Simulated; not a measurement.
The gradient vanishes at this geometry of [SiH3]− (point group D3h).

```xyz
4

Si     0.0000     0.0000     0.0000
H     -0.7461     0.0000     1.2924
H     -0.7461     0.0000    -1.2924
H      1.4923     0.0000     0.0000
```
Charge -1, spin multiplicity 1.

Task: Minimum or saddle, according to PBE/def2-TZVPD, restricted?

Result: First-order saddle, 948i cm⁻¹. Modes (cm⁻¹): 948i, 845, 845, 2151, 2171, 2171. The lowest imaginary mode moves mainly H2, H3, H4. Stepping along it and relaxing lowers the energy by 120.0 kJ/mol: the bonds are kept, in a shape that is pyramidal, angles summing to 280° (that point against this one: H–Si 1.56 against 1.49 Å; sorted bond angles differing by up to 27°), and the point group is then C3v (minimum).
